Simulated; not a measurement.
Question: The fermium ion Fm34+, configuration [Kr] 4d10 4f14 5s2 5p4 (the NIST ground configuration). All-electron calculation, Dirac Kohn-Sham, PBE, spin-unpolarised, spherical densities, finite nucleus; open shells fill j = l - 1/2 first; Fermi nuclear charge, rms radius 5.89 fm (estimated from 0.836 A^(1/3) + 0.57 fm). Program: a radial shooting solver on a logarithmic mesh with Libxc functionals. Some entries of the table are withheld. Estimate them.

orbital,occ.,eigenvalue (hartree),<1/r> (bohr^-1)
1s1/2,2,-5263.217,143.4
2s1/2,2,-1047.468,(1)
2p1/2,2,-1015.944,(2)
2p3/2,4,-801.0153,(3)
3s1/2,2,-299.7581,13.35
3p1/2,2,-285.0265,13.28
3p3/2,4,-234.2685,10.09
3d3/2,4,-211.1115,9.998
3d5/2,6,-201.3371,9.416
4s1/2,2,-107.0302,5.771
4p1/2,2,-100.1375,5.672
4p3/2,4,-86.08144,4.586
4d3/2,4,-75.19894,(4)
4d5/2,6,-72.66514,(5)
4f5/2,6,-58.39524,4.003
4f7/2,8,-57.67236,3.927
5s1/2,2,-50.50090,2.826
5p1/2,2,(6),2.745
5p3/2,2,(7),2.362

Answer: 
(1) 2s1/2 <1/r> (bohr^-1): 37.03
(2) 2p1/2 <1/r> (bohr^-1): 37.10
(3) 2p3/2 <1/r> (bohr^-1): 25.13
(4) 4d3/2 <1/r> (bohr^-1): 4.424
(5) 4d5/2 <1/r> (bohr^-1): 4.221
(6) 5p1/2 eigenvalue (hartree): -47.45986
(7) 5p3/2 eigenvalue (hartree): -42.92365

Time and hardware: the calculation behind this took 0.14 s (wall time) on one thread (processor not recorded).
